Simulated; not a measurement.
Reaction (silylene formation by 1,1-elimination): `O[SiH2]C[Si](O)(Cl)Cl` → `O[SiH2]CCl` + `O[Si]Cl`

Isolated molecules relaxed with PBE0-D4/def2-TZVP; ΔE leaves out vibrations. CCSD(T)/CBS is the MP2 limit (def2-TZVPP, def2-QZVPP) plus CCSD(T) − MP2 in def2-TZVPP, frozen cores. This one scheme is used for every species. DFT in def2-TZVPP. Each species was taken in one conformer, which may not be the lowest.

CCSD(T)/CBS gives +341.9 kJ/mol.

(1) Another level gave +323.7 kJ/mol. Which?
A. r2SCAN/def2-TZVPP
B. HF/def2-TZVPP
C. SCS-MP2/def2-TZVPP
D. ωB97M-V/def2-TZVPP

Largest T1 diagnostic among the species: 0.014.

Results:

(1) B. HF/def2-TZVPP 323.7, SCS-MP2/def2-TZVPP 341.3, ωB97M-V 334.0, r2SCAN 352.0 kJ/mol.

From PBE to PBE0 (25 % exact exchange), in def2-TZVPP and without D4, ΔE moves by +24.7 kJ/mol. The D4 term adds +27.0 kJ/mol with B3LYP and +15.2 kJ/mol with PBE0; it sums over pairs of atoms, weighted by their polarisabilities, and B3LYP, whose exchange is more repulsive, gets the larger term. In def2-TZVPP, CCSD(T) changes the Hartree–Fock value by +13.2 kJ/mol (the triples alone add +1.7 kJ/mol) and MP2 changes it by +36.0 kJ/mol.

B3LYP here is the variant with VWN-RPA as its local correlation; programs differ in this.

CCSD(T)/CBS has its own doubt, a few kJ/mol and more with outer-core shells, so smaller differences from it don't rank the levels.

Wall-clock times of runs on species here (4 to 13 atoms): PBE0-D4/def2-TZVPP single point (3 runs), 1.1 to 5 s each on 2 threads, plus one NVIDIA H100 GPU for one of the runs; PBE0-D4/def2-TZVP vibrational analysis (2 runs), 26 s to 2.3 min each on 2 threads. They ran on AMD EPYC 7R13 or Arm Neoverse V1 (where recorded). Some hosts and some GPUs were shared, and the program was a development build.
